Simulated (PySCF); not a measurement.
Computed with PBE-D3(BJ)/def2-TZVP // PBE0-D3(BJ)/def2-TZVP (PySCF). Isolated molecules, 0 K electronic values unless said otherwise. One relaxed conformer stands for a flexible species; it need not be the lowest. Excitations are Tamm–Dancoff values on a coarser integration grid. The basis has no diffuse functions, so Rydberg states are missing or too high.

Reference species (SMILES): `S(SS)SC` (neutral, multiplicity 1).

```yaml
LUMO: -2.17 eV
T1 excitation (TDA): 3.34 eV
S1–T1 gap (TDA): 0.50 eV
```

Changed species: `S(CSS)S`.

Problem. Predict the effect on the LUMO, T1 excitation (TDA) and S1–T1 gap (TDA).

Solution. the LUMO goes up by 0.28 eV, to -1.89 eV; the T1 excitation (TDA) goes up by 0.45 eV, to 3.79 eV; the S1–T1 gap (TDA) decreases by 0.10 eV, to 0.40 eV.
